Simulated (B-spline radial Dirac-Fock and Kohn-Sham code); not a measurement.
Total and shell-resolved photoionisation of Lr⁺

System: the Lr⁺ ion, [Rn] 5f14 6d2 (not the ground configuration).

The run's input, task.json:

```json
{"items": [{
  "Z": 103,
  "q": 1,
  "cfg": [[1, 0, 2], [2, 0, 2], [2, 1, 6], [3, 0, 2], [3, 1, 6], [3, 2, 10], [4, 0, 2], [4, 1, 6], [4, 2, 10], [4, 3, 14], [5, 0, 2], [5, 1, 6], [5, 2, 10], [5, 3, 14], [6, 0, 2], [6, 1, 6], [6, 2, 2]],
  "A": 266,
  "rrms": 5.9465,
  "do": ["binding", "quiet", "photo", "scan"],
  "hv": [21.22, 60, 200, 220.0, 457.0, 1253.6, 2500.0, 4440.0, 5414.7, 12100.0, 13900.0, 15000, 17479.3, 54100.0, 56000.0, 200000]
}]}
```

Run with: `python xray_run.py task.json out`

These are calculated numbers from a radial finite-basis atomic code; the model is Dirac-Hartree-Slater photoionisation with all multipoles and Dirac-Fock thresholds.

Computed thresholds (eV): K 152967.6, L1 30102.4, L2 29113.1, L3 22368.2, M1 7945.0, M2 7491.9, M3 5880.7, M4 5188.7, M5 4889.8, N1 2195.4, N2 1983.1, N3 1536.4, N4 1205.5, N5 1127.6, N6 690.5, N7 669.1, O1 530.1, O2 439.6, O3 323.3, O4 189.9, O5 172.6, O6 22.56, O7 19.98, P1 85.12, P2 55.59, P3 36.41, P4 9.63, P5 9.27.

```csv
photon energy (eV),total (b),K (%),L (%),M (%),N (%),O (%),P (%)
60,2.018e+07,–,–,–,–,69.8,30.2
200,3.981e+06,–,–,–,–,93.8,6.2
220,2.395e+06,–,–,–,–,91.6,8.4
457,1.058e+06,–,–,–,–,94.3,5.7
1253.6,2.728e+06,–,–,–,84.7,14.7,0.6
2500,733200,–,–,–,83.7,15.5,0.8
4440,197300,–,–,–,81.9,17.0,1.1
5414.7,381600,–,–,67.7,26.2,5.6,0.4
12100,64950,–,–,73.7,20.8,5.0,0.5
13900,45760,–,–,73.6,20.8,5.1,0.5
15000,37740,–,–,73.6,20.8,5.1,0.6
17479.3,25590,–,–,73.6,20.7,5.1,0.6
54100,5282,–,74.1,19.0,5.3,1.4,0.2
56000,4831,–,74.1,18.9,5.3,1.4,0.2
200000,658.3,73.9,19.5,4.8,1.4,0.4,0.1
```
